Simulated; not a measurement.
Values are calculated unless marked as measured or tabulated.
Re14+, configuration [Kr] 4d10 4f13 5s1.5 5f0.5 (fractional occupations, a model configuration). Level of theory: scalar-relativistic Kohn-Sham, PBEsol, spin-polarised, spherical densities, point nucleus; open shells are filled with parallel spins first (spin-orbit coupling, left out, can overturn this in heavy ions) (a radial shooting solver on a logarithmic mesh with Libxc functionals).

Local quantities along the radius. ELF = 1/(1 + alpha^2) is the electron localisation function; alpha = (tau - tau_W)/tau_unif compares the Pauli kinetic energy density with that of the uniform gas (summed over spins). tau is taken from the large components.

r (bohr)     ELF    alpha
0.0006681  1.000  0.02178
0.0008839  0.999  0.02249
0.00117    0.999  0.02374
0.001547   0.999  0.02577
0.002048   0.999  0.02899
0.002709   0.999  0.03408
0.003585   0.998  0.04235
0.004743   0.997  0.05640
0.006275   0.993  0.08192
0.008303   0.983   0.1323
0.01099    0.945   0.2410
0.01442    0.814   0.4779
0.01908    0.520   0.9612
0.02525    0.333    1.415
0.0334     0.433    1.145
0.0442     0.673   0.6969
0.05848    0.735   0.6006
0.07737    0.524   0.9524
0.1024     0.347    1.371
0.1355     0.585   0.8426
0.1792     0.715   0.6312
0.2371     0.400    1.226
0.3138     0.347    1.371
0.4151     0.687   0.6750
0.5493     0.668   0.7057
0.7268     0.400    1.226
0.9616     0.178    2.148
1.272      0.058    4.033
1.684      0.011    9.330
2.228      0.002    21.20
2.947      0.000    99.76

On this mesh the ELF has minima near r = 0.025, 0.10, 0.27 bohr, which separate the shells, and maxima near 0.051 (0.74), 0.18 (0.72), 0.48 (0.72).

Time and hardware: the calculation behind this needed 0.37 s (wall time) on one thread of Arm Neoverse N1. The host was shared, so the time is rough.
